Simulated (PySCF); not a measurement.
Estimate the missing entries of this data sheet.

Species: C8H16.
InChI=1S/C8H16/c1-7-4-3-5-8(2)6-7/h7-8H,3-6H2,1-2H3/t7-,8-/m1/s1

```json
{"property": "point group of the GFN2-xTB geometry", "level": "GFN2-xTB", "value": "C1"}
{"property": "rotational constants A, B, C of the GFN2-xTB geometry", "level": "GFN2-xTB", "value": "?"}
{"property": "dipole moment", "level": "PBE0/pcSseg-1", "value": "0.09 D"}
{"property": "HOMO energy", "level": "PBE0/pcSseg-1", "value": "?"}
{"property": "LUMO energy", "level": "PBE0/pcSseg-1", "value": "?"}
{"property": "13C chemical shifts (computed TMS as zero) by class", "level": "GIAO PBE0/pcSseg-1", "value": "?"}
{"property": "1H chemical shifts (computed TMS as zero) by class", "level": "GIAO PBE0/pcSseg-1", "value": "?"}
```

The electronic properties come from PySCF, for the isolated species, density fitting. One conformer (not necessarily the lowest) at the GFN2-xTB geometry, without solvent or vibrations. NMR classes are plain means over equivalent atoms (diastereotopic ones count apart unless rotation or inversion swaps them), as if these changed places fast; in this geometry the members of some classes differ.

Problem. The rotational constants A, B, C of the GFN2-xTB geometry?

Solution. 2.874, 1.714, 1.307 GHz.

Problem. The HOMO energy?

Solution. -8.15 eV.

Problem. What is the LUMO energy?

Solution. 1.40 eV.

Problem. What are the 13C chemical shifts (computed TMS as zero) by class?

Solution. 44.0 (1 C), 37.1 (2 C), 30.7 (2 C), 24.1 (1 C), 22.8 (2 C) ppm.

Problem. Give the 1H chemical shifts (computed TMS as zero) by class.

Solution. 1.68 (2 H), 1.57 (2 H), 1.55 (2 H), 1.28 (2 H), 1.13 (2 H), 0.99 (6 H) ppm.

The rotational constants make it an asymmetric top with κ = (2B − A − C)/(A − C) = -0.48, nearer the prolate limit (−1). With B = h/(8π²I), that is 505.379 GHz u Å² over I, the principal moments of inertia are 175.8, 294.8 and 386.8 u Å² (most abundant isotopes); the inertial defect Ic − Ia − Ib is -83.8 u Å² (zero for a rigid planar frame, negative otherwise).

For the NMR shielding job (PBE0/pcSseg-1), on Arm Neoverse V1, one thread, on a shared host, this took 40 s.
